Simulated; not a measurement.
A set of 12 reactions (redistribution), with CCSD(T)/CBS values in kJ/mol:

```tsv
reaction	ΔE
`O[SiH2][SiH](F)S` + `C=C(F)BC` → `F[SiH]([SiH3])S` + `CB/C(F)=C\O`	150.3
`O[CH2][Ga]([F])[Cl]` + `ClB1C=C1` → `[F][Ga]([Cl])[Cl]` + `OCB1C=C1`	-43.5
`[F][Ge]([F])([F])[SH]` + `[F][In]([Cl])[O][SiH3]` → `[F][Ge]([F])([SH])[Cl]` + `[F][In]([F])[O][SiH3]`	57.3
`[SiH3][O][Al]([Cl])[Br]` + `C[Si](C)(O)O` → `[CH3][Al]([Cl])[O][SiH3]` + `C[Si](O)(O)Br`	38.2
`B[SiH2]C(O)F` + `F[SiH](F)Cl` → `B[SiH2]Cl` + `OC(F)[SiH](F)F`	12.3
`NB(N)Cl` + `FC[SiH](S)Cl` → `NB(Cl)CF` + `N[SiH](S)Cl`	11.3
`C[O][GeH]([OH])[O]C` + `C=C[Si](N)(O)F` → `C[O][GeH]([OH])[OH]` + `C=C[Si](N)(F)OC`	-0.2
`[Cl][GeH]([Cl])[Br]` + `[CH3][Y]([F])[Cl]` → `[F][GeH]([Cl])[Br]` + `[CH3][Y]([Cl])[Cl]`	8.6
`CN(C)B[SiH3]` + `BOCO` → `OCOB[SiH3]` + `BN(C)C`	6.6
`F[SiH2]NP` + `C[SiH2][SiH2][SeH]` → `P[SiH2][SeH]` + `C[SiH2]N[SiH2]F`	-101.2
`C=NBCCl` + `O[SiH2][SiH2]Cl` → `ClBCCl` + `C=N[SiH2][SiH2]O`	81.3
`F[C]1=[CH][AlH]1` + `CBCS` → `[CH3][Al]1[CH]=[C]1F` + `BCS`	25.6
```

Gas-phase electronic energies from the program, PBE0-D4/def2-TZVP geometries. CBS: MP2 limit from def2 TZ/QZ plus the TZ coupled-cluster correction, frozen cores. Functionals use def2-TZVPP. B3LYP here is the variant with VWN-RPA as its local correlation; programs differ in this. def2 core potentials past Kr. For Br, Ga, Ge, In, Se, Y outer-core shells are correlated without core-valence functions, which leaves a few kJ/mol of doubt a bond. Scalar relativity is left out up to krypton. Each species was taken in one conformer, which may not be the lowest. Close contacts that the SMILES don't draw, and that count in the energies: S···B 2.15 Å in `CBCS`.

Give the mean, mean absolute and largest difference (level minus CCSD(T)/CBS, kJ/mol) for: PBE-D4, ωB97M-V, PBE, PBE0, B3LYP, HF/def2-TZVPP, MP2/def2-TZVPP, CCSD/def2-TZVPP, HF/def2-QZVPP, MP2/def2-QZVPP, SCS-MP2/def2-QZVPP, HF/CBS(def2), MP2/CBS(def2), CCSD/CBS(def2). (Best estimate.)

Computed: 
| level | mean | mean absolute | largest |
| --- | --- | --- | --- |
| PBE-D4 | 0.9 | 8.9 | -28.4 |
| ωB97M-V | -1.2 | 2.3 | -9.2 |
| PBE | 0.4 | 8.5 | -29.8 |
| PBE0 | -0.3 | 4.8 | -21.3 |
| B3LYP | -1.0 | 4.5 | -14.2 |
| HF/def2-TZVPP | -5.1 | 10.1 | -29.7 |
| MP2/def2-TZVPP | -0.1 | 2.5 | -6.9 |
| CCSD/def2-TZVPP | -1.2 | 3.2 | 7.0 |
| HF/def2-QZVPP | -4.9 | 10.1 | -30.4 |
| MP2/def2-QZVPP | 0.5 | 2.1 | 5.8 |
| SCS-MP2/def2-QZVPP | -0.5 | 2.0 | 4.8 |
| HF/CBS(def2) | -4.8 | 10.1 | -30.5 |
| MP2/CBS(def2) | 0.8 | 2.3 | 7.3 |
| CCSD/CBS(def2) | -0.4 | 1.8 | -5.9 |

The largest T1 diagnostic in the set is 0.017, for `[F][In]([F])[O][SiH3]` (customary mark 0.02).

CCSD(T)/CBS is a level of theory with its own doubt, and the functionals carry their triple-zeta basis error, so these figures describe this set and don't rank the functionals.

Wall times of runs on species here (4 to 15 atoms): PBE-D4/def2-TZVPP single point (48 runs), 1 to 8.5 s each on 2 to 4 threads, plus one NVIDIA H100 GPU for 2 of the runs; CCSD(T)/def2-QZVPP single point, 4.2 s on one NVIDIA H100 GPU, with 2 threads; B97M-V/def2-TZVPP single point (38 runs), 2.9 to 20 s each on 2 to 4 threads; MP2/def2-QZVPP single point (47 runs), 4.5 to 57 s each on 2 to 4 threads, plus one NVIDIA H100 GPU for 3 of the runs; PBE0-D4/def2-TZVP relaxation (48 runs), 7.5 s to 3.9 min each on 2 to 4 threads, plus one NVIDIA H100 GPU for 3 of the runs; PBE0-D4/def2-TZVP vibrational analysis (38 runs), 21 s to 6.6 min each on 2 to 4 threads, plus one NVIDIA H100 GPU for one of the runs. They ran on various AMD EPYC, Arm Neoverse and Intel Xeon processors (where recorded). Some hosts and some GPUs were shared, and the program was a development build.
